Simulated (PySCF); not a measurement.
GaFClBr, SMILES [F][Ga]([Cl])[Br]. Heavy atoms are numbered as in [Ga:1]([F:2])([Cl:3])[Br:4].

Coordinates come from a PBE0-D3(BJ)/def2-SVP optimisation. The structure was generated by enumeration; whether it is a known compound was not checked.

All values below come from CAM-B3LYP/def2-TZVPD (PySCF).

Mulliken values depend strongly on the basis, most of all with diffuse functions as here. Atomic charges (e), one atom of each kind:

| atom | IAO | meta-Löwdin | Mulliken |
|---|---|---|---|
| Ga1 | … | 0.95 | 0.69 |
| F2 | … | -0.50 | -0.30 |
| Cl3 | … | -0.25 | -0.19 |
| Br4 | … | -0.20 | -0.21 |

Problem. Fill in the missing entries. (An estimate is asked for; the answer gives what the named calculation found.)

Solution. 
- Ga1, IAO: 0.99
- F2, IAO: -0.52
- Cl3, IAO: -0.27
- Br4, IAO: -0.19
